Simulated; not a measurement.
Po, 84 electrons, occupied as [Hg] 6p4. Method: Dirac Kohn-Sham, PBEsol, spin-unpolarised, spherical densities, point nucleus; open shells fill j = l - 1/2 first; computed with a radial shooting solver on a logarithmic mesh with Libxc functionals.

Normalised radial functions P(r) = r R(r) (large component), r in bohr:

```
   r/bohr * 5p3/2 (the largest magnitude, 1.22, reaches the edge; | marks zero)
   0.0024                             *
 0.003253                             *
 0.004444                             |*
 0.006023                             |*
 0.008228                             | *
  0.01115                             |  *
  0.01523                             |   *
  0.02081                             |     *
  0.02821                             |      *
  0.03853                             |      *
  0.05222                             |    *
  0.07135                             *
  0.09669                      *      |
   0.1321                   *         |
   0.1805                         *   |
   0.2446                             |        *
   0.3341                             |              *
   0.4528                             |   *
   0.6186            *                |
   0.8384  *                          |
    1.145        *                    |
    1.565                   *         |
    2.121                          *  |
    2.897                             *
    3.927                             *
    5.364                             *
     7.27                             *
    9.932                             *
```

5p3/2: eigenvalue -98.187 eV, 3 radial nodes at r = 0.0698, 0.199, 0.480 bohr, <r> = 0.947 bohr, 90 % of the charge inside 1.36 bohr.

The run behind this needed 0.21 s (wall time) on one thread (processor not recorded).
